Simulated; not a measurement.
Reaction (formal exchange of groups at a B–Si bond): `FCOB[SiH3]` + `FC1=CC1Cl` → `FBOCF` + `[SiH3]C1=CC1Cl`

Isolated molecules relaxed with PBE0-D4/def2-TZVP; ΔE leaves out vibrations. CBS: MP2 limit from def2 TZ/QZ plus the TZ coupled-cluster correction, frozen cores. Functionals use def2-TZVPP. One conformer a species, not always the lowest.

| level | ΔE (kJ/mol) | difference from CCSD(T)/CBS |
| --- | --- | --- |
| PBE-D4 | -268.7 | 32.4 |
| r2SCAN-D4 | -288.7 | 12.4 |
| ωB97X-V | -286.5 | 14.6 |
| B2PLYP | -300.5 | 0.6 |
| HF/def2-TZVPP | -317.3 | -16.2 |
| CCSD(T)/def2-TZVPP | -297.7 | 3.4 |
| HF/def2-QZVPP | -318.3 | -17.2 |
| MP2/def2-QZVPP | -316.4 | -15.3 |
| SCS-MP2/def2-QZVPP | -312.4 | -11.3 |
| MP2/CBS(def2) | -317.5 | -16.4 |
| CCSD(T)/CBS | -301.1 | 0 |

Largest T1 diagnostic among the species: 0.014.

In def2-TZVPP, CCSD(T) changes the Hartree–Fock value by +19.6 kJ/mol (the triples alone add +3.3 kJ/mol) and MP2 changes it by +3.1 kJ/mol. From PBE to PBE0 (25 % exact exchange), in def2-TZVPP and without D4, ΔE moves by −12.5 kJ/mol.

CCSD(T)/CBS has its own doubt, a few kJ/mol and more with outer-core shells, so smaller differences from it don't rank the levels.

Wall times of runs on species here (7 to 11 atoms): PBE-D4/def2-TZVPP single point (4 runs), 0.9 to 4.2 s each; PBE0-D4/def2-TZVP vibrational analysis (3 runs), 86 s to 2.9 min each. They ran on 2 to 4 threads of various AMD EPYC and Arm Neoverse processors. The hosts were shared, so the times are rough. The program was a development build.
